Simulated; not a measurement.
Relaxation of W(NH)2(OMe)2 (C2H8N2O2W) with RKS PBE-D4/def2-SVP.

```sh
$ dft run in.yaml --threads 4 --pin off --events-out ev --progress --plain --max-ram 8704MiB
```

```yaml
crystal:
  periodic: [false, false, false]
  atoms:
    - {symbol: W, position_ang: [0.370230, 0.207580, 0.334060]}
    - {symbol: N, position_ang: [0.145800, 0.789970, 2.015000]}
    - {symbol: H, position_ang: [0.216430, 1.164300, 2.963310]}
    - {symbol: N, position_ang: [2.099650, 0.349450, -0.119490]}
    - {symbol: H, position_ang: [3.107070, 0.512090, -0.172910]}
    - {symbol: O, position_ang: [-0.701210, 1.189520, -0.854820]}
    - {symbol: C, position_ang: [-1.106400, 2.325850, -1.554310]}
    - {symbol: H, position_ang: [-0.266660, 2.730750, -2.141760]}
    - {symbol: H, position_ang: [-1.458880, 3.098060, -0.851610]}
    - {symbol: H, position_ang: [-1.927150, 2.072580, -2.240590]}
    - {symbol: O, position_ang: [-0.180660, -1.588300, 0.197440]}
    - {symbol: C, position_ang: [-0.091970, -2.938310, 0.537550]}
    - {symbol: H, position_ang: [0.885470, -3.343730, 0.230010]}
    - {symbol: H, position_ang: [-0.884870, -3.507790, 0.031460]}
    - {symbol: H, position_ang: [-0.206860, -3.062020, 1.626650]}
basis:
  gaussian: {orbitals: def2-SVP}
hamiltonian: {xc: pbe, dispersion: d4}
scf: {lower_state_search: "off"}
output: {orbitals: {seedname: orbitals}}
relax: {f_tol: 0.02, max_steps: 100}
```

Hardware: 4 threads of Arm Neoverse V2 on a shared host. Wall time 12 s.

Positions (Å) and forces (eV/Å) at steps 1, 2, 3, 4, 5, 6, 7 of 7:

```xyz
15
step=1 energy=-11091.0259 eV
W     0.370    0.208    0.334    1.242    0.445    1.006
N     0.146    0.790    2.015   -0.253   -0.356   -0.872
H     0.216    1.164    2.963    0.188   -0.002   -0.099
N     2.100    0.349   -0.119   -0.976   -0.203   -0.119
H     3.107    0.512   -0.173   -0.065    0.061    0.195
O    -0.701    1.190   -0.855   -0.227   -0.135   -0.139
C    -1.106    2.326   -1.554    0.304   -0.097    0.305
H    -0.267    2.731   -2.142    0.222    0.210   -0.227
H    -1.459    3.098   -0.852   -0.135    0.314    0.154
H    -1.927    2.073   -2.241   -0.287   -0.131   -0.226
O    -0.181   -1.588    0.197   -0.210    0.059   -0.186
C    -0.092   -2.938    0.538    0.210    0.373    0.116
H     0.885   -3.344    0.230    0.304   -0.227   -0.058
H    -0.885   -3.508    0.031   -0.292   -0.154   -0.195
H    -0.207   -3.062    1.627   -0.027   -0.158    0.344
15
step=2 energy=-11091.0941 eV
W     0.346    0.192    0.312    0.087    0.124    0.037
N     0.105    0.775    1.967   -0.150   -0.062    0.148
H     0.211    1.119    2.923    0.140    0.044   -0.082
N     2.047    0.333   -0.158    0.075   -0.078   -0.166
H     3.053    0.508   -0.187   -0.018    0.056    0.148
O    -0.719    1.199   -0.873   -0.201   -0.018   -0.159
C    -1.088    2.367   -1.548    0.141   -0.098    0.153
H    -0.236    2.775   -2.130    0.075    0.070   -0.061
H    -1.438    3.142   -0.835   -0.032    0.102    0.053
H    -1.915    2.138   -2.249   -0.075   -0.017   -0.065
O    -0.191   -1.613    0.195   -0.132   -0.148   -0.078
C    -0.064   -2.954    0.572    0.063    0.185    0.012
H     0.927   -3.358    0.276    0.098   -0.061   -0.006
H    -0.850   -3.551    0.067   -0.069   -0.057   -0.043
H    -0.185   -3.072    1.669   -0.002   -0.042    0.109
15
step=3 energy=-11091.1250 eV
W     0.291    0.166    0.266   -0.031   -0.046   -0.016
N     0.079    0.745    1.920   -0.192    0.089    0.397
H     0.250    1.113    2.860    0.081   -0.014   -0.141
N     1.992    0.308   -0.181    0.334   -0.019   -0.257
H     2.996    0.502   -0.152   -0.079    0.024    0.102
O    -0.769    1.198   -0.914   -0.146    0.102   -0.157
C    -1.077    2.413   -1.543    0.000   -0.061    0.006
H    -0.201    2.818   -2.104   -0.046   -0.046    0.053
H    -1.411    3.181   -0.806    0.031   -0.066   -0.030
H    -1.908    2.242   -2.269    0.106    0.047    0.087
O    -0.223   -1.654    0.173   -0.073   -0.199   -0.024
C    -0.037   -2.977    0.603   -0.024    0.039   -0.038
H     0.977   -3.357    0.329   -0.068    0.060    0.016
H    -0.798   -3.627    0.110    0.100    0.060    0.070
H    -0.161   -3.069    1.708    0.007    0.032   -0.067
15
step=4 energy=-11091.1474 eV
W     0.238    0.131    0.224   -0.235    0.021   -0.216
N     0.024    0.718    1.876    0.011    0.131    0.416
H     0.254    1.113    2.795   -0.012   -0.067   -0.183
N     1.935    0.285   -0.241    0.377    0.028   -0.063
H     2.933    0.508   -0.160   -0.136   -0.016    0.024
O    -0.826    1.174   -0.954   -0.085    0.181   -0.130
C    -1.053    2.442   -1.524   -0.044   -0.074   -0.033
H    -0.142    2.829   -2.046   -0.117   -0.103    0.081
H    -1.356    3.191   -0.751    0.036   -0.139   -0.080
H    -1.881    2.360   -2.277    0.227    0.023    0.207
O    -0.273   -1.696    0.137    0.014   -0.262    0.055
C    -0.011   -2.988    0.632   -0.048   -0.023   -0.064
H     1.028   -3.323    0.382   -0.164    0.091    0.012
H    -0.733   -3.708    0.166    0.182    0.173    0.123
H    -0.135   -3.035    1.742   -0.006    0.036   -0.148
15
step=5 energy=-11091.1675 eV
W     0.140    0.087    0.157    0.077    0.119    0.085
N    -0.050    0.663    1.824    0.014   -0.006   -0.031
H     0.232    1.060    2.724   -0.021   -0.022   -0.049
N     1.842    0.248   -0.311    0.034    0.008    0.002
H     2.832    0.484   -0.190   -0.090   -0.022   -0.007
O    -0.929    1.142   -1.010    0.027   -0.058    0.040
C    -1.008    2.455   -1.491   -0.078    0.146   -0.106
H    -0.054    2.778   -1.971   -0.015   -0.029    0.038
H    -1.256    3.176   -0.677    0.026   -0.039   -0.013
H    -1.814    2.512   -2.256    0.030    0.002    0.030
O    -0.360   -1.744    0.075    0.000    0.034   -0.011
C     0.031   -2.955    0.662   -0.022   -0.232    0.029
H     1.092   -3.202    0.425   -0.036    0.027    0.010
H    -0.612   -3.774    0.267    0.045    0.048    0.026
H    -0.085   -2.930    1.771    0.009    0.024   -0.043
15
step=6 energy=-11091.1687 eV
W     0.140    0.089    0.159    0.040    0.064    0.065
N    -0.051    0.676    1.821    0.010   -0.004   -0.026
H     0.227    1.085    2.716   -0.013   -0.016   -0.024
N     1.837    0.266   -0.319    0.017    0.005   -0.005
H     2.823    0.515   -0.203   -0.040   -0.015   -0.001
O    -0.940    1.133   -1.008    0.020   -0.040    0.029
C    -1.003    2.450   -1.486   -0.051    0.092   -0.062
H    -0.043    2.760   -1.958   -0.005   -0.009    0.018
H    -1.245    3.167   -0.669    0.016   -0.018   -0.012
H    -1.805    2.518   -2.254    0.010    0.004    0.011
O    -0.348   -1.747    0.085   -0.002    0.018   -0.010
C     0.029   -2.968    0.663   -0.005   -0.128    0.023
H     1.088   -3.221    0.425   -0.026    0.014    0.009
H    -0.621   -3.775    0.258    0.024    0.020    0.015
H    -0.090   -2.948    1.771    0.007    0.012   -0.030
15
step=7 energy=-11091.1696 eV
W     0.145    0.092    0.161   -0.006   -0.003   -0.013
N    -0.045    0.672    1.824   -0.001   -0.001   -0.004
H     0.226    1.075    2.723    0.000    0.000    0.004
N     1.842    0.269   -0.318   -0.016   -0.005   -0.002
H     2.828    0.513   -0.199    0.007    0.001    0.003
O    -0.934    1.142   -1.003    0.007   -0.004    0.010
C    -1.008    2.457   -1.493    0.008   -0.013    0.008
H    -0.051    2.766   -1.972   -0.004    0.000    0.000
H    -1.243    3.178   -0.677    0.000    0.000   -0.001
H    -1.816    2.516   -2.254   -0.001   -0.003    0.000
O    -0.339   -1.748    0.084    0.007    0.012    0.000
C     0.028   -2.974    0.664    0.001    0.016   -0.001
H     1.087   -3.229    0.433   -0.001   -0.002    0.002
H    -0.622   -3.778    0.256   -0.002    0.004   -0.003
H    -0.097   -2.951    1.770    0.000   -0.001   -0.002
```

In the def2 sets W takes a core potential; there is no spin–orbit coupling.
